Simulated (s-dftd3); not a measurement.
H$_{3}$OSi, charge -1, singlet, geometry from GFN2-xTB (a state made from the parent by changing its charge); D3(bjm) for pbe run with s-dftd3.

s-dftd3 was given this input:
```
$ s-dftd3 mol.xyz --bjm pbe --json dftd3.json --noedisp --grad

# file mol.xyz
5

O      1.11329667    -0.00428073    -0.15043225
Si    -0.40739510     0.00156647     0.05504854
H     -1.09537136     1.34344815    -0.09927575
H     -0.89761417    -0.45334084     1.41538614
H     -1.20985646    -0.87779208    -0.88333201
```

The log (banner, timings and long lists left out):

```
-----------------------------------
 s i m p l e   D F T - D 3  v1.4.0
-----------------------------------

Rational (Becke-Johnson) damping: pbe-D3(BJ)
---------------------
  s6         1.0000
  s8         0.3589
  s9         0.0000
  a1         0.0121
  a2         5.9390
 alp        14.0000
--------------------

Dispersion energy:      -3.4924545729887E-03 Eh

Gradient norm:           1.3501437806307E-04 Eh/a0
--------------------------------------------------
     #    Z           dE/dx      dE/dy      dE/dz
--------------------------------------------------
     1    8 O     1.081E-04 -4.155E-07 -1.460E-05
     2   14 Si   -7.662E-05  2.946E-07  1.035E-05
     3    1 H    -1.054E-05  2.810E-06  9.129E-07
     4    1 H    -1.013E-05 -9.056E-07  4.045E-06
     5    1 H    -1.078E-05 -1.783E-06 -7.084E-07
--------------------------------------------------

Virial:
--------------------------------------------------
      component           x          y          z
--------------------------------------------------
          x       3.500E-04 -1.304E-06 -4.582E-05
          y      -1.304E-06  1.087E-05  1.762E-07
          z      -4.582E-05  1.762E-07  1.706E-05
--------------------------------------------------

[Info] JSON dump of results written to 'dftd3.json'
```
